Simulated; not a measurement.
Cost and result up the ladder for (Cl2Ga-mu-NMe2)2 (C4H12Cl4Ga2N2) (24 atoms). The state is a singlet with charge 0. Geometry: r2SCAN-D4/def2-SVP.

```xyz
24

Ga   -1.025    0.065   -0.982
Cl   -0.835   -0.995   -2.856
Cl   -2.816    1.227   -0.641
N    -0.623   -1.129    0.575
C    -1.640   -1.075    1.646
C    -0.353   -2.533    0.196
Ga    1.029   -0.070    0.977
Cl    0.850    0.987    2.854
Cl    2.816   -1.235    0.626
N     0.623    1.129   -0.576
C     1.642    1.082   -1.647
C     0.348    2.530   -0.191
H    -1.286   -1.618    2.538
H    -1.844   -0.034    1.932
H    -2.583   -1.532    1.301
H     0.022   -3.098    1.066
H    -1.276   -3.013   -0.169
H     0.402   -2.579   -0.600
H     1.284    1.627   -2.537
H     2.581    1.544   -1.300
H     1.850    0.044   -1.936
H    -0.408    2.570    0.604
H     1.269    3.012    0.178
H    -0.028    3.097   -1.059
```

The program on 2 threads of AMD EPYC 7R13 on a shared host and a share (18 GiB) of an NVIDIA H100 80GB HBM3. Times are rough, and most runs start from the orbitals of an earlier one. CAM-B3LYP-D4/def2-TZVP serves as the yardstick here, not as an exact answer. Differences are given only for rows in sets of like size (and for xTB, whose basis is part of the method), since another set adds its own error. Binding counts from free atoms at the same level (Ga doublet, Cl doublet, N quartet, C triplet, H doublet; other spins of the atoms weren't run), without zero-point energy or a counterpoise term.

The 6-31G sets use Cartesian d functions. B3LYP takes the VWN-RPA correlation. HSE06 is defined as in plane-wave codes, on full-range PBE exchange. Correlated methods freeze 44 core orbitals; core or outer-core shells of Ga are correlated, in sets that lack core-valence functions. The rows differ in basis, and correlated rows in double-zeta sets carry the largest basis error. Single mean-field runs in def2-TZVP are fitted with def2-universal-jkfit.

Correlated methods converge slowly with the basis, most of all in double-zeta sets.

| level | functions | wall time | binding energy per atom (eV) | difference from CAM-B3LYP-D4/def2-TZVP (eV) |
| --- | --- | --- | --- | --- |
| HSE06-D4/def2-TZVP | 502 | 9.5 s | 3.78 | 0.02 |
| CAM-B3LYP-D4/def2-TZVP | 502 | 11 s | 3.76 | 0.00 |
| PBE-D4/def2-SVP | 280 | 12 s | 3.88 | – |
| PBE0-D4/def2-SVP | 280 | 12 s | 3.83 | – |
| B3LYP-D4/6-31G | 188 | 12 s | 3.69 | – |
| r2SCAN-D4/def2-TZVP (with forces) | 502 | 12 s | 3.77 | 0.01 |
| PBE0-D4/def2-TZVP | 502 | 13 s | 3.78 | 0.02 |
| HF/6-31G | 188 | 14 s | 2.59 | – |
| r2SCAN0-D4/def2-TZVP (with forces) | 502 | 14 s | 3.73 | -0.04 |
| MP2/def2-TZVP | 502 | 14 s | 3.73 | -0.04 |
| PBE-D4/def2-TZVP | 502 | 14 s | 3.83 | 0.07 |
| CCSD(T)/def2-SVP | 280 | 23 s | 3.60 | – |
